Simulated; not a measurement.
Input (wB97M-V/def2-TZVPD):

Input:
```yaml
crystal:
  periodic: [false, false, false]
  atoms:
    - {symbol: Be, position_ang: [0.00000000, 0.00000000, 0.00000000]}
basis:
  gaussian:
    orbitals: def2-TZVPD
hamiltonian:
  xc: {name: wB97M-V}
total_charge: 1
magnetization: {spin_polarized: true, initial_magnetization: 1}
scf: {lower_state_search: full}
```

End of the output:

```
integrals: 0.01 GiB planned
140 factors; their error is unknown
integrals: 0.04 GiB planned
45 factors; integrals over basis functions are off by at most 2.1e-4 eV
mean field: 0.08 GiB planned
mean field evaluation 1: about -389.9070 eV, gradient 9.2e-1 eV
mean field evaluation 2: about -389.9190 eV, gradient 2.0e-1 eV
mean field evaluation 4: about -389.9201 eV, gradient 1.9e-2 eV
mean field evaluation 8: about -389.9173 eV, gradient 1.5e-4 eV
mean field -389.91729560 eV, -14.3291963177 hartree, gradient 7.6e-6 eV, S^2 0.750001; 0 other end points of the search recorded, 0 dependent functions left out
reference -389.91733583 eV, -14.3291977964 hartree; 2, 1 occupied and 20, 21 virtual orbitals, 140 factors
Total energy: -389.91733583 eV, -14.3291977964 hartree
```
